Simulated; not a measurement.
Es IV, 96 electrons, occupied as [Rn] 5f10. All-electron calculation, scalar-relativistic Kohn-Sham, BLYP, spin-polarised, spherical densities, finite nucleus; open shells are filled with parallel spins first (spin-orbit coupling, left out, can overturn this in heavy ions); Fermi nuclear charge, rms radius 5.85 fm (estimated from 0.836 A^(1/3) + 0.57 fm). Program: a radial shooting solver on a logarithmic mesh with Libxc functionals.

Unscreened Slater integrals over Kohn-Sham orbitals (cm^-1). They are taken over the spin-up orbitals.

integral,value
"F0(5f,5f)",184140
"F2(5f,5f)",91408
"F4(5f,5f)",59693
"F6(5f,5f)",43835
"F0(5f,6p)",143340
"F2(5f,6p)",62390
"G2(5f,6p)",39569
"G4(5f,6p)",29425
"F0(5f,6s)",166480
"G3(5f,6s)",51138
"F0(6p,6p)",125940
"F2(6p,6p)",68963
"F0(6p,6s)",138110
"G1(6p,6s)",84586
"F0(6s,6s)",156620

Derived for the open shells (J is the average intra-shell exchange parameter used in DFT+U). 5f: F4/F2 = 0.653, F6/F2 = 0.480, J = (286 F2 + 195 F4 + 250 F6)/6435 = 7574 cm^-1.

The calculation behind this needed 0.36 s of wall time on one thread (processor not recorded).
